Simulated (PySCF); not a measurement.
Isomers of C6H9ClO2Si.

All values: PBE0/pcSseg-1 (PySCF) at GFN2-xTB geometries, gas phase, one conformer each.

Question: Rank by HOMO energy, highest first.
A. `[CH3:1][C:2](=[O:3])[C@@H:4]([CH2:5][SiH3:6])[C:7]([Cl:8])=[C:9]=[O:10]` with C1–C2–C4–C5 151°, C2–C4–C5–Si6 -68°, C2–C4–C7–Cl8 86°
B. `[O:1]=[C:2]([OH:3])[C@@H:4]1[CH:5]=[CH:6][C@H:7]([Cl:8])[C@H:9]1[SiH3:10]` with O1–C2–O3–H -1°, O1–C2–C4–C5 115°, C2–C4–C5–C6 -130°, C5–C6–C7–Cl8 127°, C6–C7–C9–Si10 -136°, C2–C4–C9–C7 132°
C. `[CH3:1]/[C:2]([CH:3]=[O:4])=[C:5](/[CH:6]=[O:7])[CH2:8][SiH2:9][Cl:10]` with C1–C2–C3–O4 3°, C2–C5–C6–O7 -156°, C2–C5–C8–Si9 134°, C5–C8–Si9–Cl10 -147°
D. `[O:1]=[CH:2][O:3][C@@H:4]1[CH:5]=[CH:6][CH2:7][CH2:8][Si@H:9]1[Cl:10]` with O1–C2–O3–C4 1°, C2–O3–C4–C5 125°, O3–C4–C5–C6 -155°, C5–C6–C7–C8 -14°, C6–C7–C8–Si9 48°, C7–C8–Si9–Cl10 -176°

Answer: A (-6.84 eV), D (-7.24 eV), B (-7.74 eV), C (-7.92 eV).

Question: Rank by the highest IAO charge on any atom, lowest value first.
A. `[O:1]=[C:2]([OH:3])[C@@H:4]1[CH:5]=[CH:6][C@H:7]([Cl:8])[C@H:9]1[SiH3:10]` with O1–C2–O3–H -1°, O1–C2–C4–C5 115°, C2–C4–C5–C6 -130°, C5–C6–C7–Cl8 127°, C6–C7–C9–Si10 -136°, C2–C4–C9–C7 132°
B. `[O:1]=[CH:2][O:3][C@@H:4]1[CH:5]=[CH:6][CH2:7][CH2:8][Si@H:9]1[Cl:10]` with O1–C2–O3–C4 1°, C2–O3–C4–C5 125°, O3–C4–C5–C6 -155°, C5–C6–C7–C8 -14°, C6–C7–C8–Si9 48°, C7–C8–Si9–Cl10 -176°
C. `[CH3:1]/[C:2]([CH:3]=[O:4])=[C:5](/[CH:6]=[O:7])[CH2:8][SiH2:9][Cl:10]` with C1–C2–C3–O4 3°, C2–C5–C6–O7 -156°, C2–C5–C8–Si9 134°, C5–C8–Si9–Cl10 -147°

Answer: A (+0.595 e), C (+0.818 e), B (+0.932 e).

Question: Rank by LUMO energy, highest first.
A. `[CH3:1][C:2](=[O:3])[C@@H:4]([CH2:5][SiH3:6])[C:7]([Cl:8])=[C:9]=[O:10]` with C1–C2–C4–C5 151°, C2–C4–C5–Si6 -68°, C2–C4–C7–Cl8 86°
B. `[O:1]=[C:2]([OH:3])[C@@H:4]1[CH:5]=[CH:6][C@H:7]([Cl:8])[C@H:9]1[SiH3:10]` with O1–C2–O3–H -1°, O1–C2–C4–C5 115°, C2–C4–C5–C6 -130°, C5–C6–C7–Cl8 127°, C6–C7–C9–Si10 -136°, C2–C4–C9–C7 132°
C. `[O:1]=[CH:2][O:3][C@@H:4]1[CH:5]=[CH:6][CH2:7][CH2:8][Si@H:9]1[Cl:10]` with O1–C2–O3–C4 1°, C2–O3–C4–C5 125°, O3–C4–C5–C6 -155°, C5–C6–C7–C8 -14°, C6–C7–C8–Si9 48°, C7–C8–Si9–Cl10 -176°
D. `[CH3:1]/[C:2]([CH:3]=[O:4])=[C:5](/[CH:6]=[O:7])[CH2:8][SiH2:9][Cl:10]` with C1–C2–C3–O4 3°, C2–C5–C6–O7 -156°, C2–C5–C8–Si9 134°, C5–C8–Si9–Cl10 -147°

Answer: C (-0.20 eV), B (-0.62 eV), A (-2.32 eV), D (-3.30 eV).

All values together:

```json
{"SMILES": "C/C(C=O)=C(/C=O)C[SiH2]Cl", "μ (D)": "2.41", "HOMO (eV)": "-7.92", "LUMO (eV)": "-3.30", "lowest IAO charge (e)": "-0.550 (C)", "highest IAO charge (e)": "+0.818 (Si)", "lowest Hirshfeld charge (e)": "-0.202 (O)", "highest Hirshfeld charge (e)": "+0.317 (Si)"}
{"SMILES": "CC(=O)[C@@H](C[SiH3])C(Cl)=C=O", "μ (D)": "2.50", "HOMO (eV)": "-6.84", "LUMO (eV)": "-2.32", "lowest IAO charge (e)": "-0.534 (C)", "highest IAO charge (e)": "+0.601 (Si)", "lowest Hirshfeld charge (e)": "-0.219 (O)", "highest Hirshfeld charge (e)": "+0.317 (Si)"}
{"SMILES": "O=C(O)[C@@H]1C=C[C@H](Cl)[C@H]1[SiH3]", "μ (D)": "3.25", "HOMO (eV)": "-7.74", "LUMO (eV)": "-0.62", "lowest IAO charge (e)": "-0.483 (O)", "highest IAO charge (e)": "+0.595 (Si)", "lowest Hirshfeld charge (e)": "-0.253 (O)", "highest Hirshfeld charge (e)": "+0.313 (Si)"}
{"SMILES": "O=CO[C@@H]1C=CCC[Si@H]1Cl", "μ (D)": "2.79", "HOMO (eV)": "-7.24", "LUMO (eV)": "-0.20", "lowest IAO charge (e)": "-0.565 (C)", "highest IAO charge (e)": "+0.932 (Si)", "lowest Hirshfeld charge (e)": "-0.207 (O)", "highest Hirshfeld charge (e)": "+0.332 (Si)"}
```

Conformers: `[CH3:1]/[C:2]([CH:3]=[O:4])=[C:5](/[CH:6]=[O:7])[CH2:8][SiH2:9][Cl:10]` with C1–C2–C3–O4 3°, C2–C5–C6–O7 -156°, C2–C5–C8–Si9 134°, C5–C8–Si9–Cl10 -147°; `[CH3:1][C:2](=[O:3])[C@@H:4]([CH2:5][SiH3:6])[C:7]([Cl:8])=[C:9]=[O:10]` with C1–C2–C4–C5 151°, C2–C4–C5–Si6 -68°, C2–C4–C7–Cl8 86°; `[O:1]=[C:2]([OH:3])[C@@H:4]1[CH:5]=[CH:6][C@H:7]([Cl:8])[C@H:9]1[SiH3:10]` with O1–C2–O3–H -1°, O1–C2–C4–C5 115°, C2–C4–C5–C6 -130°, C5–C6–C7–Cl8 127°, C6–C7–C9–Si10 -136°, C2–C4–C9–C7 132°; `[O:1]=[CH:2][O:3][C@@H:4]1[CH:5]=[CH:6][CH2:7][CH2:8][Si@H:9]1[Cl:10]` with O1–C2–O3–C4 1°, C2–O3–C4–C5 125°, O3–C4–C5–C6 -155°, C5–C6–C7–C8 -14°, C6–C7–C8–Si9 48°, C7–C8–Si9–Cl10 -176°.

Time and hardware: 4 timed runs behind this (PBE0/pcSseg-1 NMR shielding; inputs of 19 atoms) took 60 s to 3.2 min of wall time each, on one thread of Arm Neoverse V1 or Intel Xeon at 2.5 GHz. The hosts were shared, so the times are rough.
